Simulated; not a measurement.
lithium fluoride (FLi), singlet, geometry from GFN2-xTB (such geometries of metal compounds can be far from the true shape), atoms displaced at random by about 0.02 Å a coordinate.

The input:
Input:
```yaml
crystal:
  periodic: [false, false, false]
  atoms:
    - {symbol: Li, position_ang: [0.01178841, -0.00640922, -1.15022454]}
    - {symbol: F, position_ang: [-0.02226844, 0.02289114, 0.36057885]}
basis:
  gaussian:
    orbitals: pcseg-1.json
hamiltonian:
  xc: pbe
relax: {}
```
The basis file holds pcseg-1 in the JSON format of the Basis Set Exchange.

### Question
Give the Mulliken (on the basis functions themselves) charges in atom order at the level PBE/pcseg-1.

### Answer
Li1 0.60, F2 -0.60

### Question
Estimate the dipole moment that PBE/pcseg-1 returns for this input.

### Answer
5.69 D

### Question
Give the number of basis functions at the level PBE/pcseg-1.

### Answer
23
